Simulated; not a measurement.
The numbers below are computed, except where a source is named.
Te, 52 electrons, occupied as [Kr] 4d10 5s2 5p4 (the NIST ground configuration).

Code: a radial shooting solver on a logarithmic mesh with Libxc functionals. Model: Dirac Kohn-Sham, exchange-only PBE, spin-unpolarised, spherical densities, finite nucleus; open shells fill j = l - 1/2 first; Fermi nuclear charge, rms radius 4.7423 fm.

Energy parts (hartree):
part                    energy
total              -6793.84377
kinetic             7187.11901
electron-nucleus  -16508.71615
Hartree             2700.99702
exchange            -173.24364

Orbitals (lengths in bohr, moments of r in powers of bohr):
orbital  occ.  eigenvalue (hartree)     <r^2>   <1/r>  small-component weight
1s1/2       2             -1161.448  0.001048   55.57                3.66e-02
2s1/2       2             -178.0133   0.01688   12.94                7.80e-03
2p1/2       2             -166.7915   0.01250   12.93                7.83e-03
2p3/2       4             -156.7029   0.01379   11.96                7.45e-03
3s1/2       2             -35.38059    0.1186   4.602                2.29e-03
3p1/2       2             -30.76600    0.1133   4.512                2.23e-03
3p3/2       4             -28.88601    0.1216   4.274                2.13e-03
3d3/2       4             -20.74383    0.1030   4.126                2.01e-03
3d5/2       6             -20.35065    0.1054   4.065                1.98e-03
4s1/2       2              -5.98524    0.6613   1.835                6.43e-04
4p1/2       2              -4.39960    0.7335   1.723                5.81e-04
4p3/2       4              -4.04231    0.7871   1.645                5.49e-04
4d3/2       4              -1.51471     1.098   1.379                4.05e-04
4d5/2       6              -1.46084     1.127   1.360                3.96e-04
5s1/2       2              -0.51806     4.987  0.6234                9.94e-05
5p1/2       2              -0.20497     8.123  0.4941                6.25e-05
5p3/2       2              -0.17671     9.112  0.4660                5.59e-05

The highest occupied level is 5p3/2 at -4.809 eV. The density falls to 0.001 e/bohr^3 at r = 4.67 bohr. Summed over all electrons, <r^2> = 63.65 bohr^2, which gives a Langevin (diamagnetic) susceptibility term of -50.4 x 10^-6 cm^3/mol. For comparison, the ionisation energy in NIST's Atomic Spectra Database is 9.010 eV (measured). In exact Kohn-Sham theory the highest level is minus the ionisation energy, but local and semilocal functionals leave it too shallow, through self-interaction and a potential that decays too fast; potentials with the right tail come closer.

Beside tabulated values, note that spin-unpolarised runs miss the spin-polarisation part of the exchange energy of open shells.

The run behind this needed 0.15 s on one thread (processor not recorded).
